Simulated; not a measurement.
Cost and result for the atomization energy of `BCC(Cl)Cl` (10 atoms, 9 bonds).

```xyz
10

B    -1.4595    0.3872    0.0071
C    -0.0402    0.0957    0.5774
C     1.0093   -0.2568   -0.4431
Cl    0.5979   -1.7988   -1.2324
Cl    2.6343   -0.3537    0.2746
H    -2.3862    0.4630    0.7580
H    -1.6290    0.6046   -1.1568
H    -0.0570   -0.6528    1.3757
H     0.2559    1.0324    1.0802
H     1.0745    0.4793   -1.2407
```

Charge 0, multiplicity 1. All single points use the PBE0-D4/def2-TZVP geometry. It is one conformer, not always the lowest. Program: an electronic-structure code. All runs use 4 threads of an Arm Neoverse V1 on a shared host. Times are those of one run each, without the atoms' runs, and a repeat can differ threefold. Electronic energies, without spin–orbit coupling; frozen cores. CCSD(T)/CBS adds CCSD(T) − MP2 in def2-TZVPP to the MP2 limit, and its time is that of the two runs behind it. T1 = 0.010. B3LYP takes the VWN-RPA correlation (the form of Gaussian; ORCA's B3LYP/G).

CCSD(T)/CBS is a level of theory with its own doubt, some kJ/mol a heavy atom from the limit and from the frozen cores, so smaller differences don't rank the functionals.

```json
{"level": "revPBE-D4/def2-TZVPP", "functions": "247", "wall time": "2.2 s"}
{"level": "PBE-D4/def2-TZVPP (with forces)", "functions": "247", "wall time": "2.7 s"}
{"level": "BHLYP-D4/def2-TZVPP", "functions": "247", "wall time": "3.3 s"}
{"level": "CAM-B3LYP-D4/def2-TZVPP", "functions": "247", "wall time": "3.5 s"}
{"level": "CCSD(T)/def2-SVP", "functions": "103", "wall time": "4 s"}
{"level": "B3LYP-D4/def2-TZVPP (with forces)", "functions": "247", "wall time": "5.5 s"}
{"level": "B2PLYP/def2-TZVPP", "functions": "247", "wall time": "5.5 s"}
{"level": "ωB97X-V/def2-TZVPP", "functions": "247", "wall time": "8.5 s"}
{"level": "B97M-V/def2-TZVPP", "functions": "247", "wall time": "11 s"}
{"level": "ωB97M-V/def2-TZVPP (with forces)", "functions": "247", "wall time": "12 s"}
{"level": "MP2/def2-QZVPP", "functions": "461", "wall time": "21 s"}
{"level": "CCSD(T)/def2-TZVPP", "functions": "247", "wall time": "2.3 min"}
{"level": "CCSD(T)/CBS(def2)", "functions": "–", "wall time": "2.7 min"}
```

Q: What atomization energy does each give, and how far from CCSD(T)/CBS? (Estimate.)

A: Computed: 
| level | atomization (kcal/mol) | difference from CCSD(T)/CBS | per bond |
| --- | --- | --- | --- |
| revPBE-D4/def2-TZVPP | 840.6 | 2.9 | 0.3 |
| PBE-D4/def2-TZVPP (with forces) | 860.5 | 22.8 | 2.5 |
| BHLYP-D4/def2-TZVPP | 818.4 | -19.3 | -2.1 |
| CAM-B3LYP-D4/def2-TZVPP | 841.1 | 3.4 | 0.4 |
| CCSD(T)/def2-SVP | 797.2 | -40.5 | -4.5 |
| B3LYP-D4/def2-TZVPP (with forces) | 838.3 | 0.6 | 0.1 |
| B2PLYP/def2-TZVPP | 829.8 | -7.9 | -0.9 |
| ωB97X-V/def2-TZVPP | 842.5 | 4.8 | 0.5 |
| B97M-V/def2-TZVPP | 845.2 | 7.5 | 0.8 |
| ωB97M-V/def2-TZVPP (with forces) | 845.1 | 7.4 | 0.8 |
| MP2/def2-QZVPP | 847.0 | 9.3 | 1.0 |
| CCSD(T)/def2-TZVPP | 817.0 | -20.7 | -2.3 |
| CCSD(T)/CBS(def2) | 837.7 | 0.0 | 0.0 |

From PBE to PBE0 (25 % exact exchange), in def2-TZVPP and without D4, the atomization energy moves by −10.6 kcal/mol: exact exchange takes away binding that semilocal exchange gives to molecules. Leaving LDA and LC-ωPBE aside and taking each functional with its dispersion term where it has one, the values spread over 42.0 kcal/mol, from BHLYP-D4 to PBE-D4. LDA lies +110.1 kcal/mol from PBE without D4, its usual overbinding. In def2-TZVPP, CCSD(T) changes the Hartree–Fock value by +189.6 kcal/mol (the triples alone add +13.1 kcal/mol) and MP2 changes it by +207.5 kcal/mol; breaking electron pairs costs correlation energy, which Hartree–Fock lacks.
